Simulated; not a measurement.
All-electron atom: Ga23+ in [He] 2s2 2p4. Method: Dirac Kohn-Sham, PBE, spin-unpolarised, spherical densities, finite nucleus; open shells are shared between the two j in proportion to 2j + 1; Fermi nuclear charge, rms radius 3.9973 fm; computed with a radial shooting solver on a logarithmic mesh with Libxc functionals.

Radial electron density D(r) = 4 pi r^2 rho(r):

r (bohr)  D(r) (e/bohr)
0.002521          1.611
0.002797          1.939
0.003129          2.362
0.0035            2.871
0.003883          3.433
0.004343          4.150
0.004858          5.000
0.005434          6.000
0.006029          7.081
0.006744          8.426
0.007543          9.973
0.00837           11.60
0.009362          13.57
0.01047           15.76
0.01162           17.97
0.013             20.53
0.01454           23.21
0.01613           25.76
0.01804           28.48
0.02018           31.05
0.02239           33.20
0.02504           35.11
0.02801           36.47
0.03108           37.12
0.03477           37.08
0.03889           36.24
0.04315           34.80
0.04826           32.68
0.05398           30.23
0.06038           27.79
0.067             25.86
0.07494           24.47
0.08382           24.05
0.093             24.59
0.104             26.05
0.1164            28.03
0.1291            29.83
0.1444            31.12
0.1615            31.17
0.1792            29.80
0.2005            26.75
0.2242            22.40
0.2488            17.73
0.2783            12.69
0.3113            8.272
0.3454            5.066
0.3863            2.675
0.4321            1.243
0.4794           0.5377
0.5363           0.1872
0.5998          0.05466
0.6709          0.01312
0.7444         0.002871
0.8327        0.0004426

D(r) has 2 maxima, at r = 0.0326, 0.154 bohr, and minima at 0.0831 bohr, inside which lie 2.23 electrons.

Cost: the run behind this needed 0.04 s of wall time on one thread (processor not recorded).
